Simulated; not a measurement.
Basis sets compared for NiH2(CNMe)2 (C4H8N2Ni). Charge 0, multiplicity 1. Geometry PBE0-D4/def2-SVP. The program on 4 threads of Arm Neoverse V1 on a shared host; times are rough, and most runs start from earlier orbitals.

```csv
atom,x (Å),y (Å),z (Å)
C1,-1.4334,-0.5092,0.5359
C2,-2.7528,-2.5696,-0.2784
C3,1.0805,1.1736,0.2483
C4,3.3235,1.5007,-0.9810
N5,-2.0237,-1.4551,0.1510
N6,2.1030,1.3069,-0.3245
Ni7,-0.4802,0.9006,1.0611
H8,-0.5957,2.0710,2.0990
H9,-1.3502,1.5667,2.1830
H10,-3.7157,-2.6409,0.2539
H11,-2.1873,-3.4971,-0.0939
H12,-2.9593,-2.5056,-1.3588
H13,3.8234,2.4161,-0.6238
H14,3.1692,1.5938,-2.0680
H15,3.9986,0.6481,-0.8039
```

The restricted singlet is unstable towards broken spin symmetry in Hartree–Fock (as tested in another run); at PBE-D4/def2-SVP, PBE-D4/def2-TZVP, PBE0-D4/def2-SVP, PBE0-D4/def2-TZVP this wasn't settled. In the singlet, H8 and H9 lie 0.91 Å apart (atoms count from 1), so these atoms are partly bonded to each other. No other spin state of charge 0 was run. Another isomer (singlet) lies 0.59 eV lower at PBE0-D4/def2-TZVP; other spin states weren't run for this one.

Binding counts from free atoms (C triplet, N quartet, Ni triplet, H doublet) in the same basis, without a counterpoise term.

| level | functions | energy (Eh) | HOMO (eV) | LUMO (eV) | binding per atom (eV) | wall time |
| --- | --- | --- | --- | --- | --- | --- |
| PBE-D4/def2-SVP | 155 | -1774.0780 | -3.59 | -0.96 | 4.28 | 2.1 s |
| PBE0-D4/def2-SVP | 155 | -1774.0484 | -5.07 | -0.01 | 4.06 | 2.9 s |

Estimate the rows for PBE-D4/def2-TZVP (with forces), PBE0-D4/def2-TZVP.


```tsv
level	functions	energy (Eh)	HOMO (eV)	LUMO (eV)	binding per atom (eV)	wall time
PBE-D4/def2-TZVP (with forces)	279	-1774.6006	-3.93	-1.30	4.20	4.8 s
PBE0-D4/def2-TZVP	279	-1774.5617	-5.41	-0.36	4.00	9 s
```
